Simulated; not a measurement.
Task: The moscovium anion Mc-, 116 electrons, occupied as [Rn] 5f14 6d10 7s2 7p4. Calculated with a radial shooting solver on a logarithmic mesh with Libxc functionals: scalar-relativistic Kohn-Sham, LDA (Slater exchange, Perdew-Wang correlation), spin-unpolarised, spherical densities, finite nucleus; Fermi nuclear charge, rms radius 6.1 fm (estimated from 0.836 A^(1/3) + 0.57 fm); hard spherical wall at 4 bohr. Some entries of the table are withheld. Estimate them.

| orbital | occ. | eigenvalue (eV) | <r^2> (bohr^2) | <r> (bohr) |
|---|---|---|---|---|
| 1s | 2 | -206683.3 | 0.0001277 | 0.009307 |
| 2s | 2 | -42643.51 | 0.001849 | 0.03913 |
| 2p | 6 | -31394.34 | 0.001989 | 0.04013 |
| 3s | 2 | -11495.93 | 0.01211 | 0.1026 |
| 3p | 6 | -8507.194 | (1) | 0.1132 |
| 3d | 10 | -6792.821 | 0.01282 | 0.1048 |
| 4s | 2 | -3319.165 | 0.05404 | 0.2187 |
| 4p | 6 | -2353.333 | (2) | 0.2480 |
| 4d | 10 | -1702.399 | 0.07546 | 0.2563 |
| 4f | 14 | -1111.512 | (3) | 0.2425 |
| 5s | 2 | -875.2470 | 0.2059 | 0.4290 |
| 5p | 6 | -550.4545 | 0.2810 | 0.5004 |
| 5d | 10 | (4) | 0.3581 | 0.5625 |
| 6s | 2 | -158.2577 | 0.8264 | 0.8618 |
| 5f | 14 | -93.2153 | 0.4985 | 0.6564 |
| 6p | 6 | -67.7244 | 1.303 | 1.079 |
| 6d | 10 | -4.1854 | 2.518 | (5) |
| 7s | 2 | -1.9103 | 4.388 | 2.000 |
| 7p | 4 | 15.0788 | 6.139 | 2.389 |
| 6f | 0 | 32.4841 | 6.035 | 2.370 |
| 7d | 0 | 33.8757 | (6) | 2.523 |

Result: 
(1) 3p <r^2> (bohr^2): 0.01491
(2) 4p <r^2> (bohr^2): 0.06984
(3) 4f <r^2> (bohr^2): 0.06769
(4) 5d eigenvalue (eV): -310.6577
(5) 6d <r> (bohr): 1.487
(6) 7d <r^2> (bohr^2): 7.012

The run behind this took 0.19 s (wall time) on one thread (processor not recorded).
